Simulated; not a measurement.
Starting geometry of a relaxation: C2H12Si3 (intended: SMILES [SiH3]CC[SiH2][SiH3]), positions of C3 and Si5 exchanged.

```xyz
17

Si    -2.5716     1.1388     0.1795
C     -1.0259     0.1273     0.4872
C      2.7345    -0.0668     0.4904
Si     1.1731    -1.2911    -0.5372
Si    -0.3635    -0.2595    -0.8333
H     -3.5234     0.3493    -0.6160
H     -3.1851     1.4957     1.4671
H     -2.2169     2.3641    -0.5518
H     -1.3108    -0.7846     1.0541
H     -0.3303     0.7357     1.1028
H     -0.0713     0.6518    -1.3977
H     -1.0675    -0.8576    -1.4503
H      1.7011    -1.7497    -1.8303
H      0.8332    -2.4571     0.2915
H      3.0442     1.1129    -0.3305
H      3.9488    -0.8755     0.6721
H      2.2314     0.3662     1.8023
```
Charge 0, spin multiplicity 1.

Question: What does the optimisation end at, by PBE/def2-TZVP, restricted as run?

Answer: After 17 energy evaluations the energy has fallen by 310.4 kcal/mol and it keeps the chain Si1–C2–Si5–Si4–C3 that the exchange made, ending as an isomer of the intended molecule, SMILES C[SiH2][SiH2]C[SiH3]. Against the start: Newly counted as bonds: C3–H15 (1.47 → 1.10 Å), C3–H16 (1.47 → 1.10 Å), C3–H17 (1.47 → 1.10 Å). The end point (C1): minimum.

Final geometry:
Bond lengths (Å): Si1–C2 1.885, Si1–H6 1.496, Si1–H7 1.498, Si1–H8 1.496, C2–Si5 1.896, C2–H9 1.102, C2–H10 1.102, C3–Si4 1.891, C3–H15 1.099, C3–H16 1.099, C3–H17 1.099, Si4–Si5 2.355, Si4–H13 1.501, Si4–H14 1.502, Si5–H11 1.502, Si5–H12 1.501; angles (°): C2–Si1–H6 110.3, C2–Si1–H7 111.2, C2–Si1–H8 110.2, H6–Si1–H7 108.3, H6–Si1–H8 108.5, H7–Si1–H8 108.3, Si1–C2–Si5 114.0, Si1–C2–H9 108.9, Si1–C2–H10 108.8, Si5–C2–H9 108.9, Si5–C2–H10 109.1, H9–C2–H10 106.9, Si4–C3–H15 110.9, Si4–C3–H16 110.6, Si4–C3–H17 111.1, H15–C3–H16 108.1, H15–C3–H17 108.1, H16–C3–H17 108.0, C3–Si4–Si5 112.5, C3–Si4–H13 109.8, C3–Si4–H14 109.6, Si5–Si4–H13 109.0, Si5–Si4–H14 108.7, H13–Si4–H14 107.1, C2–Si5–Si4 112.8, C2–Si5–H11 108.9, C2–Si5–H12 109.2, Si4–Si5–H11 109.4, Si4–Si5–H12 109.4, H11–Si5–H12 107.0.

Another start of this set ends 0.85 kcal/mol lower at this level (C[SiH2]C[SiH2][SiH3]; C1). Bonds are judged by distance (1.2 times the sum of covalent radii, 1.32 for bridging hydrogen, 1.5 where pieces are held stiffly; atoms across a flat four-ring of two O, N, S or halogen bridges, and doubly bridged s-block atoms, are not joined).
